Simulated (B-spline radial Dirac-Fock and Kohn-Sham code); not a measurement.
Z = 99 (einsteinium), transition energy 523 keV. Calculated with a radial B-spline solver, using a Dirac-Hartree-Slater potential of the neutral atom with a Latter tail (no hole, which puts coefficients of high multipoles low close above an edge), finite nucleus with surface currents. Subshells that would emit electrons below 1 keV are left out.

Task: A pure transition shows α(K) = 0.187, L1/L2 = 0.289 and L1/L3 = 2.33. What is its multipolarity?
A. M4
B. M3
C. E2
D. E4
E. E1
F. E3
G. M2
H. M1

Result: D. For comparison, α(K), L1/L2, L1/L3 are E1 0.0123, 4.14, 9.42; E2 0.0344, 0.658, 3.06; E3 0.0845, 0.377, 2.62; M1 0.320, 6.56, 289; M2 0.708, 5.36, 26.7; M3 1.28, 4.00, 5.81; M4 2.32, 3.17, 2.43.
